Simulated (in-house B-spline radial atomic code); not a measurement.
Successive ionisation energies of fermium; each step leads to the configuration of the next row (after the last: bare). Dirac energy differences include first-order Breit, QED and recoil terms. NIST's values go from ground level to ground level; the uncertainty of those that are theory runs from under 0.1 % in few-electron ions to several per cent in heavy many-electron ones. Computed with a B-spline radial code for spherical atoms: Dirac-Hartree-Fock, jj configuration that fills j = l - 1/2 first, finite nuclei.

A number in brackets counts the electrons of a j subshell.

```
  ion               configuration  ionisation energy (eV)  tabulated value (eV)    tabulated kind  computed minus tabulated (eV)  highest orbital  largest mean radius (bohr)
Fm84+  [Ne] 3s2 3p1/2(2) 3p3/2(2)                 12211.0                 12220  tabulated theory                             -9            3p3/2                     0.13009
Fm85+  [Ne] 3s2 3p1/2(2) 3p3/2(1)                 12392.6                 12390  tabulated theory                              3            3p3/2                     0.12962
Fm86+           [Ne] 3s2 3p1/2(2)                 14182.9                 14180  tabulated theory                              3            3p1/2                     0.12149
Fm87+           [Ne] 3s2 3p1/2(1)                 14401.7                 14400  tabulated theory                              2            3p1/2                     0.12113
Fm88+                    [Ne] 3s2                 14839.6                 14800  tabulated theory                             40            3s1/2                     0.12077
Fm89+                    [Ne] 3s1                 15042.7                 15000  tabulated theory                             43            3s1/2                     0.12037
Fm90+                [He] 2s2 2p6                 30342.9                 30300  tabulated theory                             43            2p3/2                    0.049882
Fm91+  [He] 2s2 2p1/2(2) 2p3/2(3)                 30828.1                 30800  tabulated theory                             28            2p3/2                    0.049651
Fm92+  [He] 2s2 2p1/2(2) 2p3/2(2)                 31316.8                 31300  tabulated theory                             17            2p3/2                    0.049423
Fm93+  [He] 2s2 2p1/2(2) 2p3/2(1)                 31809.1                 31800  tabulated theory                              9            2p3/2                    0.049197
Fm94+           [He] 2s2 2p1/2(2)                 38432.3                 38400  tabulated theory                             32            2p1/2                    0.048224
Fm95+           [He] 2s2 2p1/2(1)                 39109.1                 39100  tabulated theory                              9            2p1/2                    0.048026
Fm96+                    [He] 2s2                 39950.5                 40000  tabulated theory                            -50            2s1/2                    0.047827
Fm97+                    [He] 2s1                 40481.1               40482.2  tabulated theory                             -1            2s1/2                    0.047654
Fm98+                         1s2                158158.0                158171  tabulated theory                            -13            1s1/2                    0.011943
Fm99+                         1s1                160802.3                160808  tabulated theory                             -6            1s1/2                    0.011881
```

(1) Where is the largest jump?

Results:

(1) From Fm97+ to Fm98+, by a factor of 3.91 (40481 to 158160 eV); the highest orbital goes from 2s1/2 to 1s1/2.

Time and hardware: 16 timed runs behind this needed 0.07 to 0.6 s of wall time each (median 0.17 s), on one thread (processor not recorded).
